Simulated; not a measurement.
Consider the redistribution: `C[NH][GeH2][OH]` + `[CH3][Nb]([F])(=[S])[Cl]` → `C[NH][GeH2][CH3]` + `[OH][Nb]([F])(=[S])[Cl]`.

Computed with an electronic-structure code on PBE0-D4/def2-TZVP structures; ΔE is electronic, products minus reactants. CCSD(T)/CBS adds triple-zeta CCSD(T) − MP2 to the extrapolated MP2 energy (def2 sets, frozen cores). Functionals use def2-TZVPP. B3LYP here is the variant with VWN-RPA as its local correlation; programs differ in this. def2 core potentials past Kr. For Ge, Nb outer-core shells are correlated without core-valence functions, which leaves a few kJ/mol of doubt a bond. Scalar relativity is left out up to krypton. One conformer a species, not always the lowest.

```
             level  ΔE (kcal/mol)  difference from CCSD(T)/CBS
            PBE-D4          -23.8                         -1.9
         r2SCAN-D4          -23.6                         -1.7
           PBE0-D4          -23.3                         -1.4
          B3LYP-D4          -23.2                         -1.3
           ωB97X-V          -23.5                         -1.6
           ωB97M-V          -22.9                         -1.0
            B2PLYP          -22.8                         -0.9
               PBE          -23.7                         -1.8
            r2SCAN          -23.6                         -1.7
              PBE0          -23.2                         -1.3
             B3LYP          -23.0                         -1.1
     HF/def2-TZVPP          -21.2                          0.7
    MP2/def2-TZVPP          -22.3                         -0.4
SCS-MP2/def2-TZVPP          -21.7                          0.2
   CCSD/def2-TZVPP          -21.6                          0.3
CCSD(T)/def2-TZVPP          -22.1                         -0.2
     HF/def2-QZVPP          -20.9                          1.0
    MP2/def2-QZVPP          -22.1                         -0.2
SCS-MP2/def2-QZVPP          -21.5                          0.4
      HF/CBS(def2)          -20.9                          1.0
     MP2/CBS(def2)          -22.1                         -0.2
    CCSD/CBS(def2)          -21.4                          0.5
       CCSD(T)/CBS          -21.9                            0
```

Largest T1 diagnostic among the species: 0.023, so the coupled-cluster value is less sure than usual.

In def2-TZVPP, CCSD(T) changes the Hartree–Fock value by −1.0 kcal/mol (the triples alone add −0.5 kcal/mol) and MP2 changes it by −1.2 kcal/mol.

CCSD(T)/CBS has its own doubt, a few kJ/mol and more with outer-core shells, so smaller differences from it don't rank the levels.

Wall times of runs on species here (6 to 13 atoms): PBE-D4/def2-TZVPP single point (4 runs), 1.8 to 3.1 s each; B3LYP-D4/def2-TZVPP single point (4 runs), 3.4 to 6 s each; wB97X-V/def2-TZVPP single point (4 runs), 6 to 11 s each; wB97M-V/def2-TZVPP single point (4 runs), 8.5 to 16 s each; PBE0-D4/def2-TZVP relaxation (4 runs), 19 to 33 s each; CCSD(T)/def2-TZVPP single point (4 runs), 2.2 to 4.8 min each. They ran on 4 threads of Arm Neoverse V1 or Arm Neoverse V2 (where recorded). Some hosts were shared, so the times are rough. The program was a development build.
